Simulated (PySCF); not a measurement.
**Tl(CCH)3 at several levels of theory**

Computed with PySCF 2.14.0 (density fitting, no spin-orbit coupling) at the geometry relaxed with r2SCAN:

```xyz
10
Tl(CCH)3 (singlet)
Tl    0.7465    0.0000    0.0000
C    -0.3139    0.0000    1.8401
C    -0.9199    0.0000    2.9012
H    -1.4498    0.0000    3.8382
C    -0.3139    0.0000   -1.8401
C    -0.9199    0.0000   -2.9012
H    -1.4498    0.0000   -3.8382
C     2.8698    0.0000    0.0000
C     4.0919    0.0000    0.0000
H     5.1682    0.0000    0.0000
```

| level | basis | state | HOMO (eV) | gap (eV) | charge on Tl1 (e) | dipole about the centre of mass (D) | largest force component (eV/Å) |
| --- | --- | --- | --- | --- | --- | --- | --- |
| r2SCAN | Tl def2-SVP with ECP60, C def2-SVP, H def2-SVP | singlet | -7.12 | 4.42 | 0.42 | 0.02 | 0.04 |
| PBE0 | the same | singlet | -8.09 | 5.93 | 0.46 | 0.02 | 0.45 |
| r2SCAN | Tl def2-TZVP with ECP60, C def2-TZVP, H def2-TZVP | singlet | -7.16 | 4.40 | 0.87 | 0.02 | 0.87 |
| r2SCAN | Tl x2c-SVPall, C x2c-SVPall, H x2c-SVPall | singlet | -7.10 | 4.43 | 0.84 | 0.02 | 0.20 |

Charges are Mulliken's, which hang on the basis. The relaxation used the grid (50, 194), these runs (75, 302) or, all-electron (x2c bases, spin-free X2C Hamiltonian), (99, 590).

A further run in the first row's basis gives HOMO (eV) -10.49, gap (eV) 10.17, charge on Tl1 (e) 0.47, dipole about the centre of mass (D) 0.02, largest force component (eV/Å) 0.86. Which level was it?
A. wB97X
B. TPSSh
C. TPSS

A. The others give HOMO -6.84 eV (TPSS); -7.34 eV (TPSSh).

In the first row's basis the gap widens with exact exchange: 4.1 to 4.4 eV for TPSS, r2SCAN (none); 4.9 to 5.9 eV for TPSSh, PBE0 (a fixed share); 10.2 eV for wB97X (rising or full at long range).

No frequency check is given that shows the relaxed geometry to be a minimum.

Time and hardware: 7 timed runs behind this (inputs of 10 atoms) took 6.6 to 61 s of wall time each (median 12 s), on 2 threads of Arm Neoverse V1. The hosts were shared, so the times are rough.
